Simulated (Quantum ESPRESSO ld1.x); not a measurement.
The polonium ion Po2+, 82 electrons, occupied as [Hg] 6p2. All-electron calculation, Dirac Kohn-Sham, revPBE, spin-unpolarised, spherical densities, point nucleus; open shells fill j = l - 1/2 first. Program: ld1.x of Quantum ESPRESSO 7.5.

X-ray form factor f0, the Fourier transform of the density (f0(0) = 82):

| sin(theta)/lambda (1/angstrom) | f0 (electrons) |
|---|---|
| 0.05 | 81.084 |
| 0.1 | 78.575 |
| 0.15 | 75.035 |
| 0.2 | 71.047 |
| 0.25 | 67.021 |
| 0.3 | 63.169 |
| 0.4 | 56.233 |
| 0.5 | 50.325 |
| 0.6 | 45.326 |
| 0.8 | 37.425 |
| 1 | 31.330 |
| 1.25 | 25.318 |
| 1.5 | 20.858 |
| 2 | 15.729 |

Run time: the run behind this took 0.84 s of wall time on one thread (processor not recorded).
